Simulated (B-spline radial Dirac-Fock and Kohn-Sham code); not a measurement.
**K-shell conversion coefficients of Mc against transition energy**

Calculated with a radial atomic solver, using a Dirac-Hartree-Slater potential of the neutral atom with a Latter tail (no hole, which puts coefficients of high multipoles low close above an edge), finite nucleus with surface currents. Subshells within 1 keV of threshold and pair formation are left out.

| energy (keV) | E1 | E3 | E4 | M2 | M3 | M5 |
| --- | --- | --- | --- | --- | --- | --- |
| 350 | 0.0357 | 0.190 | 0.289 | 6.65 | 7.72 | 10.3 |
| 355 | 0.0349 | 0.191 | 0.293 | 6.38 | 7.47 | 10.2 |
| 499 | 0.0202 | 0.156 | 0.274 | 2.45 | 3.18 | 5.77 |
| 500 | 0.0201 | 0.155 | 0.274 | 2.43 | 3.16 | 5.74 |
| 556 | 0.0171 | 0.138 | 0.246 | 1.82 | 2.39 | 4.45 |
| 614 | 0.0146 | 0.122 | 0.218 | 1.38 | 1.83 | 3.45 |
| 698 | 0.0121 | 0.102 | 0.182 | 0.980 | 1.30 | 2.45 |
| 1000 | 0.00702 | 0.0592 | 0.102 | 0.381 | 0.506 | 0.909 |
| 1050 | 0.00653 | 0.0547 | 0.0937 | 0.336 | 0.446 | 0.795 |
| 1130 | 0.00585 | 0.0485 | 0.0824 | 0.279 | 0.369 | 0.650 |
| 1320 | 0.00463 | 0.0374 | 0.0625 | 0.188 | 0.249 | 0.427 |
| 1540 | 0.00367 | 0.0288 | 0.0474 | 0.128 | 0.170 | 0.284 |
| 2000 | 0.00246 | 0.0182 | 0.0294 | 0.0667 | 0.0897 | 0.145 |

**Question.** How fast do they fall between 1320 and 2000 keV?

**Answer.** As powers of the energy: E1 E^-1.52, E3 E^-1.73, E4 E^-1.82, M2 E^-2.49, M3 E^-2.46, M5 E^-2.60.
